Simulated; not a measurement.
Sm9+, configuration [Kr] 4d10 4f2 5s2 5p3 (not the ground configuration). Calculated with a radial shooting solver on a logarithmic mesh with Libxc functionals: scalar-relativistic Kohn-Sham, BLYP, spin-polarised, spherical densities, finite nucleus; open shells are filled with parallel spins first (spin-orbit coupling, left out, can overturn this in heavy ions); Fermi nuclear charge, rms radius 5.0819 fm.

X-ray form factor f0, the Fourier transform of the density (f0(0) = 53):

| sin(theta)/lambda (1/angstrom) | f0 (electrons) |
|---|---|
| 0.05 | 52.635 |
| 0.1 | 51.578 |
| 0.15 | 49.932 |
| 0.2 | 47.845 |
| 0.25 | 45.483 |
| 0.3 | 43.000 |
| 0.4 | 38.132 |
| 0.5 | 33.800 |
| 0.6 | 30.115 |
| 0.8 | 24.362 |
| 1 | 20.318 |
| 1.25 | 17.028 |
| 1.5 | 14.779 |
| 2 | 11.072 |

Run time: the calculation behind this took 0.31 s on one thread (processor not recorded).
